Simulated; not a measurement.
Results of a calculation; reference values are marked as such.
Correlation energies from several functionals, in hartree. Species: Am [Rn] 5f7 7s2; Yb+ [Xe] 4f14 6s1; Cu [Ar] 3d10 4s1; O7+ 1s1. Code: a radial shooting solver on a logarithmic mesh with Libxc functionals. Model: non-relativistic Kohn-Sham, exchange-only B88, spin-polarised, spherical densities, point nucleus. Every spin shell is full or empty, so the densities are truly spherical. Functionals are evaluated on that one density, not self-consistently.

[
 {"functional": "PW92", "Am": "-10.014", "Yb+": "-7.0690", "Cu": "-2.5412", "O7+": "-0.046790"},
 {"functional": "VWN5", "Am": "-10.053", "Yb+": "-7.0988", "Cu": "-2.5534", "O7+": "-0.046714"},
 {"functional": "PZ", "Am": "-10.018", "Yb+": "-7.0721", "Cu": "-2.5363", "O7+": "-0.047135"},
 {"functional": "Wigner", "Am": "-5.0408", "Yb+": "-3.7057", "Cu": "-1.5119", "O7+": "0"},
 {"functional": "Chachiyo", "Am": "-9.9023", "Yb+": "-6.9881", "Cu": "-2.5012", "O7+": "-0.046353"},
 {"functional": "PBE", "Am": "-5.9689", "Yb+": "-4.1023", "Cu": "-1.3387", "O7+": "-0.0061695"},
 {"functional": "PBEsol", "Am": "-6.6627", "Yb+": "-4.6055", "Cu": "-1.5364", "O7+": "-0.0087280"},
 {"functional": "LYP", "Am": "-5.1554", "Yb+": "-3.7073", "Cu": "-1.3676", "O7+": "0"},
 {"functional": "P86", "Am": "-6.6996", "Yb+": "-4.6193", "Cu": "-1.5224", "O7+": "-0.00072403"},
 {"functional": "PW91", "Am": "-6.3929", "Yb+": "-4.4094", "Cu": "-1.4538", "O7+": "-0.0089154"},
 {"functional": "TPSS", "Am": "-5.9669", "Yb+": "-4.1003", "Cu": "-1.3413", "O7+": "0"},
 {"functional": "SCAN", "Am": "-6.0388", "Yb+": "-4.1671", "Cu": "-1.3630", "O7+": "0"},
 {"functional": "r2SCAN", "Am": "-6.0508", "Yb+": "-4.1851", "Cu": "-1.3705", "O7+": "0"},
 {"functional": "B95", "Am": "-7.4528", "Yb+": "-5.0899", "Cu": "-1.5965", "O7+": "0"},
 {"functional": "Tao-Mo", "Am": "-5.8524", "Yb+": "-4.0046", "Cu": "-1.2751", "O7+": "0"}
]

Timing: 4 timed runs behind this needed 0.04 to 0.32 s of wall time each, on one thread (processor not recorded).
